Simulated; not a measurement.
Values are calculated unless marked as measured or tabulated.
Fm4+, 96 electrons, occupied as [Hg] 5f10 6p4 7s2 (not the ground configuration).

Level of theory: scalar-relativistic Kohn-Sham, r2SCAN, spin-unpolarised, spherical densities, finite nucleus; meta-GGA in the generalised Kohn-Sham scheme; Fermi nuclear charge, rms radius 5.89 fm (estimated from 0.836 A^(1/3) + 0.57 fm) (a radial shooting solver on a logarithmic mesh with Libxc functionals).

Energy parts (eV):
| part | energy |
|---|---|
| total | -943988.17 |
| kinetic | 1153522.54 |
| electron-nucleus | -2424226.25 |
| Hartree | 341628.70 |
| exchange-correlation | -14913.16 |

Orbitals (lengths in bohr, moments of r in powers of bohr; <r^-3> diverges for s and p1/2):
| orbital | occ. | eigenvalue (eV) | <r^4> | <r^2> | <r^-3> |
|---|---|---|---|---|---|
| 1s | 2 | -142771.3 | 1.240e-07 | 0.0002050 | - |
| 2s | 2 | -27676.40 | 0.00001624 | 0.003025 | - |
| 2p | 6 | -22255.82 | 0.00001626 | 0.002845 | 68370 |
| 3s | 2 | -7229.935 | 0.0005700 | 0.01941 | - |
| 3p | 6 | -5749.378 | 0.0007309 | 0.02160 | 17180 |
| 3d | 10 | -4623.490 | 0.0005732 | 0.01816 | 1749 |
| 4s | 2 | -1980.316 | 0.01103 | 0.08797 | - |
| 4p | 6 | -1497.106 | 0.01603 | 0.1051 | 4723 |
| 4d | 10 | -1065.876 | 0.01973 | 0.1138 | 446.2 |
| 4f | 14 | -630.4914 | 0.02010 | 0.1078 | 102.7 |
| 5s | 2 | -501.0713 | 0.1815 | 0.3609 | - |
| 5p | 6 | -346.8648 | 0.3054 | 0.4641 | 1206 |
| 5d | 10 | -198.4821 | 0.5736 | 0.6203 | 96.93 |
| 5f | 10 | -61.3851 | 2.513 | 1.179 | 13.17 |
| 6s | 2 | -115.4622 | 3.754 | 1.632 | - |
| 6p | 4 | -75.9424 | 8.413 | 2.414 | 220.6 |
| 6d | 0 | -40.5129 | 30.40 | 4.502 | 11.83 |
| 7s | 2 | -38.1220 | 78.90 | 7.604 | - |
| 7p | 0 | -27.8316 | 151.1 | 10.55 | 52.21 |

The highest occupied level is 7s at -38.122 eV. The configuration is held as typed, so some empty levels lie below it. The electron density at the nucleus is 1.368e+07 e/bohr^3 (large components only).

Cost: the run behind this took 0.23 s of wall time on one thread (processor not recorded).
